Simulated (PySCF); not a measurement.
The PySCF input:
```python
from pyscf import gto, scf, mp

mol = gto.Mole()
mol.atom = '''
    F    -0.000000   -0.000000   -1.189254
    B     0.000000    0.000000    0.092502
    O     0.000000    0.000000    1.280097
'''
mol.basis = 'def2-tzvpd'
mol.charge = 0
mol.spin = 0
mol.verbose = 4
mol.build()

mf = scf.RHF(mol)
mf.kernel()

pt = mp.MP2(mf, frozen=3)
pt.kernel()
print('E(MP2) = %.10f' % pt.e_tot)
mf.analyze()
```

Task: Estimate the SCF-reference HOMO-LUMO gap that MP2/def2-TZVPD run with PySCF returns for this input.

Result: 15.29 eV

Task: Give the nuclear repulsion energy at this geometry, which follows from the nuclear charges and positions alone.

Result: 51.8314 Eh
